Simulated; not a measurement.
`Br[SiH]1CO1`. Total charge 0; spin multiplicity 1.

Z-matrix (Å, degrees):
```
Si
C 1 1.796
O 1 1.645 2 51.1
Br 1 2.193 2 122.0 3 101.9
H 1 1.472 2 125.6 3 -99.4
H 2 1.088 1 120.9 3 -99.3
H 2 1.088 1 123.0 3 98.5
```

(1) List the harmonic frequencies (cm⁻¹, unscaled) at PBE0-D4/def2-TZVP. (Estimate.)

(2) Is this a minimum?

(3) Give the ideal-gas thermochemistry at 298.15 K and 1 bar (rigid rotor, harmonic oscillator; point group C1, symmetry number 1).

(4) And at 400, 500, 600, 800 and 1000 K?

## Answers

(1) The calculation gave: 186, 209, 416, 592, 724, 755, 777, 833, 1040, 1104, 1138, 1461, 2287, 3105, 3189.

(2) Yes, all 15 modes are real.

(3) Zero-point energy 106.6 kJ/mol; H(298) − E = 121.8 kJ/mol; entropy 309.9 J/(mol·K), of which translation 170.4, rotation 110.9, vibration 28.6; G(298) − E = 29.4 kJ/mol.

(4) 
```tsv
T (K)	H − E (kJ/mol)	S (J/mol/K)	G − E (kJ/mol)
400	130.2	334.0	-3.4
500	139.7	355.1	-37.9
600	150.2	374.2	-74.4
800	173.2	407.3	-152.6
1000	198.3	435.2	-236.9
```

Wall-clock times of runs on this molecule (7 atoms): PBE0-D4/def2-TZVP relaxation, 25 s; PBE0-D4/def2-TZVP vibrational analysis, 1.7 min. They ran on 2 threads of AMD EPYC 7B13. The hosts were shared with other jobs. The program was a development build.
